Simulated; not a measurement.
CNS, SMILES `[C-]#[N+][S+]` (charge 1, multiplicity 3).

Cartesian coordinates (Å):
```xyz
3

C     -1.3301    -0.0005     0.0000
N     -0.1074     0.0000     0.0000
S      1.4375     0.0005     0.0000
```
Charge +1, spin multiplicity 3.

Give the CASSCF energy and the corrected energy for frozen-core fic-MRCISD+Q@CASSCF(2e,2o)/cc-pVTZ // B3LYP-D3(BJ)/def2-TZVP.


For a triplet with two electrons in two orbitals, each active orbital is singly occupied, so CASSCF reduces to ROHF. The CASSCF energy is -489.4721 Ha and the corrected energy comes out as -489.9400 Ha. The weight of the reference is 0.876.
